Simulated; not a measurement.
Db2+, 103 electrons, occupied as [Rn] 5f14 6d2 7s1 (the NIST ground configuration).

Calculated with a radial shooting solver on a logarithmic mesh with Libxc functionals: scalar-relativistic Kohn-Sham, PBE, spin-unpolarised, spherical densities, point nucleus.

Energy parts (eV):
| part | energy |
|---|---|
| total | -1075360.08 |
| kinetic | 1366778.09 |
| electron-nucleus | -2814511.80 |
| Hartree | 388803.14 |
| exchange-correlation | -16429.51 |

Orbitals (lengths in bohr, moments of r in powers of bohr; r(90%) holds 90 % of the orbital's charge):
orbital,occ.,eigenvalue (eV),r(90%)
1s,2,-162394.6,0.0207
2s,2,-32064.68,0.0727
2p,6,-25016.43,0.0743
3s,2,-8437.975,0.177
3p,6,-6540.388,0.192
3d,10,-5250.025,0.181
4s,2,-2326.729,0.367
4p,6,-1712.108,0.408
4d,10,-1220.280,0.431
4f,14,-739.3462,0.428
5s,2,-571.2159,0.724
5p,6,-371.4919,0.836
5d,10,-198.7423,0.977
5f,14,-41.0076,1.40
6s,2,-101.9570,1.57
6p,6,-54.2470,2.02
6d,2,-18.6307,3.27
7s,1,-20.7271,3.94

The highest occupied level is 6d at -18.631 eV. Summed over all electrons, <r^2> = 60.07 bohr^2, which gives a Langevin (diamagnetic) susceptibility term of -47.6 x 10^-6 cm^3/mol. The density falls to 0.001 e/bohr^3 at r = 4.11 bohr. For comparison, the ionisation energy in NIST's Atomic Spectra Database is 23 eV (theoretical). In exact Kohn-Sham theory the highest level is minus the ionisation energy, but local and semilocal functionals leave it too shallow, through self-interaction and a potential that decays too fast; potentials with the right tail come closer.

Beside tabulated values, note that spin-unpolarised runs miss the spin-polarisation part of the exchange energy of open shells, and scalar-relativistic runs lack spin-orbit coupling.

Cost: the run behind this took 0.23 s (wall time) on one thread (processor not recorded).
